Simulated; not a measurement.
Start from `FC1=C(F)N1` and change one atom or group to get `FC1=C([SiH3])N1`.

PBE0-D4/def2-TZVP geometries, multiplicity 1.

```
                                      property  `FC1=C(F)N1`
             HOMO energy (PBE/def2-TZVPP) / eV         -5.05
       HOMO–LUMO gap (ωB97M-V/def2-TZVPP) / eV         11.03
            HOMO energy (PBE0/def2-TZVPP) / eV         -6.44
             LUMO energy (PBE/def2-TZVPP) / eV         -0.76
size of the dipole moment (PBE/def2-TZVPP) / D          1.36
           LUMO energy (B3LYP/def2-TZVPP) / eV          0.01
```

**Question.** What does the change do to each property? (Best estimate.)

**Answer.** Computed: 
| property | `FC1=C([SiH3])N1` | shift |
| --- | --- | --- |
| HOMO energy (PBE/def2-TZVPP) / eV | -5.34 | -0.29 |
| HOMO–LUMO gap (ωB97M-V/def2-TZVPP) / eV | 10.47 | -0.56 |
| HOMO energy (PBE0/def2-TZVPP) / eV | -6.60 | -0.16 |
| LUMO energy (PBE/def2-TZVPP) / eV | -1.39 | -0.63 |
| size of the dipole moment (PBE/def2-TZVPP) / D | 1.27 | -0.09 |
| LUMO energy (B3LYP/def2-TZVPP) / eV | -0.68 | -0.69 |

With PBE0 the HOMO falls by 0.16 eV and the LUMO falls by 0.79 eV, so the gap narrows by about 0.63 eV. PBE moves the HOMO by -0.29 eV and ωB97M-V by -0.09 eV. The zero-point energy changes by 58.9 kJ/mol with +9 modes. Dipoles are sizes alone; their direction can turn.

B3LYP here is the variant with VWN-RPA as its local correlation; programs differ in this.

Positive LUMOs are unbound, so they and the gaps depend on the basis.

Wall times of runs on species here (6 to 9 atoms): PBE0-D4/def2-TZVPP single point (2 runs), 3.3 to 3.7 s each; B97M-V/def2-TZVPP single point (2 runs), 11 to 12 s each; wB97M-V/def2-TZVPP single point (2 runs), 14 to 17 s each; PBE0-D4/def2-TZVP relaxation (2 runs), 41 to 69 s each; PBE0-D4/def2-TZVP vibrational analysis (2 runs), 2 to 3 min each. They ran on 2 threads of Arm Neoverse N1 or Arm Neoverse V1. The hosts were shared, and the program was a development build.
